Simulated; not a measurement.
Reactions of BClH2Te (`ClB[TeH]`).

Gas-phase electronic energies from the program, PBE0-D4/def2-TZVP geometries. CBS: MP2 limit from def2 TZ/QZ plus the TZ coupled-cluster correction, frozen cores. This one scheme is used for every species. Elements past krypton have def2 core potentials. For Ga, Sb, Te outer-core shells are correlated without core-valence functions, which leaves a few kJ/mol of doubt a bond. Scalar relativity is left out up to krypton. Each species was taken in one conformer, which may not be the lowest.

(1) Order these by ΔE at CCSD(T)/CBS, lowest first. (Best estimate.)
A. `ClB[TeH]` + `NCCO` → `NCBCl` + `OC[TeH]`
B. `ClB[TeH]` + NH₃ → `NBCl` + H₂Te
C. `ClB[TeH]` + `OC=S` → `OC(=S)[TeH]` + `BCl`
D. `ClB[TeH]` + `O=C(O)O[SiH2][SiH3]` → `[SiH3][SiH2]OBCl` + `O=C(O)[TeH]`
E. `ClB[TeH]` + `CC[SiH2][SbH2]` → `CC[SiH2][TeH]` + `Cl[BH][SbH2]`
F. `ClB[TeH]` + `[OH][Ga]([F])[Cl]` → `OB[TeH]` + `[F][Ga]([Cl])[Cl]`
G. `ClB[TeH]` + `[SiH3][SiH2][CH2][GaH2]` → `Cl[BH][GaH2]` + `[SiH3][SiH2]C[TeH]`
H. `ClB[TeH]` + `CSC(C)C` → `CC(C)[TeH]` + `CSBCl`

Largest T1 diagnostic: 0.018, for `OC=S`.

Results:

(1) F (-85.2 kJ/mol), B (-70.4 kJ/mol), D (-55.5 kJ/mol), H (-33.9 kJ/mol), E (+26.2 kJ/mol), A (+69.2 kJ/mol), C (+91.9 kJ/mol), G (+111.0 kJ/mol).

Wall-clock times of runs on species here: PBE0-D4/def2-TZVP vibrational analysis (19 runs), 1.5 s to 4.9 min each. They ran on 2 to 4 threads of various AMD EPYC, Arm Neoverse and Intel Xeon processors (where recorded). Some shared hosts; development build.
